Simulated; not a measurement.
Values are calculated unless marked as measured or tabulated.
Ac69+, 20 electrons, occupied as [Ar] 3d2 (the NIST ground configuration). Level of theory: scalar-relativistic Kohn-Sham, SCAN, spin-polarised, spherical densities, finite nucleus; open shells are filled with parallel spins first (spin-orbit coupling, left out, can overturn this in heavy ions); meta-GGA in the generalised Kohn-Sham scheme; Fermi nuclear charge, rms radius 5.6697 fm (a radial shooting solver on a logarithmic mesh with Libxc functionals).

Unscreened Slater integrals over Kohn-Sham orbitals (hartree). They are taken over the spin-up orbitals.

| integral | value |
|---|---|
| F0(3d,3d) | 6.8134 |
| F2(3d,3d) | 3.5312 |
| F4(3d,3d) | 2.2868 |
| F0(3d,3p) | 6.3272 |
| F2(3d,3p) | 3.0325 |
| G1(3d,3p) | 3.2048 |
| G3(3d,3p) | 2.1578 |
| F0(3d,3s) | 6.3531 |
| G2(3d,3s) | 2.5866 |
| F0(3d,2p) | 8.6019 |
| F2(3d,2p) | 2.6332 |
| G1(3d,2p) | 2.4990 |
| G3(3d,2p) | 1.4392 |
| F0(3p,3p) | 6.0543 |
| F2(3p,3p) | 3.0141 |
| F0(3p,3s) | 6.0629 |
| G1(3p,3s) | 3.9454 |
| F0(3p,2p) | 8.0295 |
| F2(3p,2p) | 2.0668 |
| G0(3p,2p) | 0.83749 |
| G2(3p,2p) | 0.92492 |
| F0(3s,3s) | 6.0860 |
| F0(3s,2p) | 7.9462 |
| G1(3s,2p) | 0.84032 |
| F0(2p,2p) | 16.530 |
| F2(2p,2p) | 7.7745 |

Derived for the open shells (J is the average intra-shell exchange parameter used in DFT+U). 3d: Racah B = F2/49 - 5 F4/441 = 0.04614 hartree, C = 35 F4/441 = 0.1815 hartree, C/B = 3.93, F4/F2 = 0.648, J = (F2 + F4)/14 = 0.4156 hartree.

Cost: the run behind this took 0.11 s of wall time on one thread (processor not recorded).
